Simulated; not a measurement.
The gradient vanishes at this geometry of Se2H2 (point group D2h).

```xyz
4

Se     0.0000     0.0000    -1.3379
Se     0.0000     0.0000     1.3379
H      1.0419     0.0000     0.0000
H     -1.0419     0.0000     0.0000
```
Charge 0, spin multiplicity 1.

Question: A frequency calculation with PBE-D3(BJ)/def2-TZVP, restricted as run follows. What does it show?

Answer: Saddle of order 2, 844i, 618i cm⁻¹. Harmonic wavenumbers (cm⁻¹): 844i, 618i, 273, 970, 1453, 1724. The lowest imaginary mode moves mainly H4, H3. Stepping along it and relaxing lowers the energy by 50.3 kcal/mol: the atoms rearrange to a network that is a trans-bent chain H–Se–Se–H, and the point group is then C2h (first-order saddle, 307i cm⁻¹). Further pushes lead 5.16 kcal/mol lower still, to a minimum (a twisted (dihedral 90°) chain H–Se–Se–H [SeH][SeH]; C2). The finite-difference Hessian keeps the D3 coordination weights fixed.
